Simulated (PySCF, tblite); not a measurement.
Isomers of C5H3F6P. Calculated harmonic vibrations of the isolated species, GFN2-xTB (tblite), most abundant isotopes, no scaling. Errors from tens to a few hundred cm⁻¹ against measured bands are possible. One conformer each.

Electronic energies: PBE0/pcSseg-1 single points on the GFN2-xTB geometries (PySCF, gas phase).

| SMILES | electronic energy, lowest = 0 (kJ/mol) |
| --- | --- |
| C=C/C(=P/C(F)(F)F)C(F)(F)F | 28.4 |
| C=CP=C(C(F)(F)F)C(F)(F)F | 0.0 |
| CP(C(F)=C(F)F)C(F)=C(F)F | 177.8 |

Q: How do GFN2-xTB zero-point energies change the relative energies?

A: 
| SMILES | ZPE (kJ/mol) | of it from modes above 1550 cm⁻¹ | electronic (kJ/mol) | with ZPE, lowest = 0 (kJ/mol) | lowest mode (cm⁻¹) | rings |
| --- | --- | --- | --- | --- | --- | --- |
| C=CP=C(C(F)(F)F)C(F)(F)F | 196.5 | 65.2 | 0.0 | 0.0 | 19 | 0 |
| C=C/C(=P/C(F)(F)F)C(F)(F)F | 197.0 | 65.4 | 28.4 | 28.9 | 12 | 0 |
| CP(C(F)=C(F)F)C(F)=C(F)F | 194.1 | 74.8 | 177.8 | 175.4 | 10 | 0 |

The zero-point energies span 2.9 kJ/mol, from `CP(C(F)=C(F)F)C(F)=C(F)F` to `C=C/C(=P/C(F)(F)F)C(F)(F)F`. The order is unchanged.

Q: And how do the electronic energies of GFN2-xTB itself compare?

A: `C=CP=C(C(F)(F)F)C(F)(F)F` 0.0; `C=C/C(=P/C(F)(F)F)C(F)(F)F` 21.0; `CP(C(F)=C(F)F)C(F)=C(F)F` 69.9 kJ/mol, lowest = 0. Against the energies above, taken from the same isomer `C=CP=C(C(F)(F)F)C(F)(F)F`, the largest difference is 107.9 kJ/mol.

Wall times with 15 atoms in the input, where recorded: PBE0/pcSseg-1 NMR shielding in PySCF (3 runs), 48 s to 2.1 min each. They ran on one thread of AMD EPYC 7R43 or Arm Neoverse V1 (where recorded). Some hosts were shared with other jobs, which can slow a run.
